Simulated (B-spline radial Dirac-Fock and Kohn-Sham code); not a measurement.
## Photoelectron lines of Cm⁶⁺ at 3400 eV

System: curium as Cm⁶⁺, [Rn] 5f4.

Input of the calculation (task.json; shells as n, l, electrons):

```json
{"items": [{
  "Z": 96,
  "q": 6,
  "cfg": [[1, 0, 2], [2, 0, 2], [2, 1, 6], [3, 0, 2], [3, 1, 6], [3, 2, 10], [4, 0, 2], [4, 1, 6], [4, 2, 10], [4, 3, 14], [5, 0, 2], [5, 1, 6], [5, 2, 10], [5, 3, 4], [6, 0, 2], [6, 1, 6]],
  "A": 247,
  "rrms": 5.8153,
  "do": ["binding", "quiet", "photo", "scan"],
  "hv": [21.22, 200, 213.0, 300, 600, 3400.0, 6000, 9100.0, 13000.0, 22162.9, 30600.0, 57400.0, 59318.2, 80000, 80300.0, 99500.0]
}]}
```

Launch: `python xray_run.py task.json out`

Model: Dirac-Hartree-Slater photoionisation with all multipoles and Dirac-Fock thresholds. Program: a radial atomic solver. The asymmetry parameter β is from the dipole term alone. Kinetic energies are from the vacuum level. Open shells are spread statistically over j, without multiplet splitting.

The last column is dσ/dΩ = σ/(4π) · [1 − (β/2) P₂(cos θ)] at θ = 90° from the beam of unpolarised light.

```
subshell  electrons  binding (eV)  kinetic (eV)  σ (kb)     β  dσ/dΩ (kb/sr)
      4s          2        1786.3        1613.7    9.97  1.62           1.11
   4p1/2          2        1603.7        1796.3    11.7  1.49           1.28
   4p3/2          4        1308.1        2091.9    35.0  1.45           3.79
   4d3/2          4        1018.8        2381.2    43.4  1.24           4.52
   4d5/2          6         965.3        2434.7    60.5  1.34           6.43
   4f5/2          6         582.7        2817.3    31.4  1.08           3.17
   4f7/2          8         568.7        2831.3    39.0  1.06           3.92
      5s          2         482.5        2917.5    3.15  1.68          0.356
   5p1/2          2         406.9        2993.1    3.51  1.66          0.396
   5p3/2          4         333.6        3066.4    9.22  1.58           1.02
   5d3/2          4         219.0        3181.0    8.94  1.37          0.955
   5d5/2          6         207.8        3192.2    12.3  1.42           1.32
   5f5/2       1.71         88.10        3311.9    1.15  1.12          0.117
   5f7/2       2.29         86.49        3313.5    1.42  1.09          0.143
      6s          2         137.6        3262.4   0.765  1.70         0.0867
   6p1/2          2         110.6        3289.4   0.787  1.68         0.0890
   6p3/2          4         94.96        3305.0    1.98  1.61          0.221
```

Branching ratios of the spin-orbit partners (statistical value in brackets): 4p 2.98 (2.00), 4d 1.39 (1.50), 4f 1.24 (1.33), 5p 2.62 (2.00), 5d 1.37 (1.50), 5f 1.23 (1.33), 6p 2.51 (2.00).
